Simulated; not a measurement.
(HBe-mu-Me)2 (C₂H₈Be₂). Total charge 0; singlet. Geometry PBE0-D4/def2-TZVP; atoms count from 1.

Cartesian coordinates in Å:
```
Be -0.536 0.542 0.685
Be 0.758 -0.065 -0.688
C -0.984 0.326 -1.072
C 0.889 -0.531 1.073
H -1.177 1.339 1.563
H 1.776 -0.047 -1.570
H -1.948 0.064 -0.608
H -1.148 1.246 -1.632
H -0.812 -0.469 -1.814
H 0.173 -0.907 1.821
H 1.699 -0.057 1.626
H 1.310 -1.441 0.615
```

Another isomer (singlet) lies 0.34 eV lower at PBE0-D4/def2-TZVP; other spin states weren't run for this one.

Q: Estimate the Mulliken populations from the PBE0/def2-TZVP orbitals of the program.

A: 
```json
{"atom": "Be1", "charge (e)": "-0.02"}
{"atom": "Be2", "charge (e)": "-0.02"}
{"atom": "C3", "charge (e)": "-0.42"}
{"atom": "C4", "charge (e)": "-0.42"}
{"atom": "H5", "charge (e)": "-0.09"}
{"atom": "H6", "charge (e)": "-0.09"}
{"atom": "H7", "charge (e)": "0.19"}
{"atom": "H8", "charge (e)": "0.15"}
{"atom": "H9", "charge (e)": "0.19"}
{"atom": "H10", "charge (e)": "0.19"}
{"atom": "H11", "charge (e)": "0.15"}
{"atom": "H12", "charge (e)": "0.19"}
```
Mulliken values depend strongly on the basis.

Q: And the Mayer bond orders between heavy atoms (over 0.3)?

A: Be1–Be2 0.43 (1.98 Å); Be1–C3 0.65 (1.83 Å); Be1–C4 0.65 (1.83 Å); Be2–C3 0.65 (1.83 Å); Be2–C4 0.65 (1.83 Å).
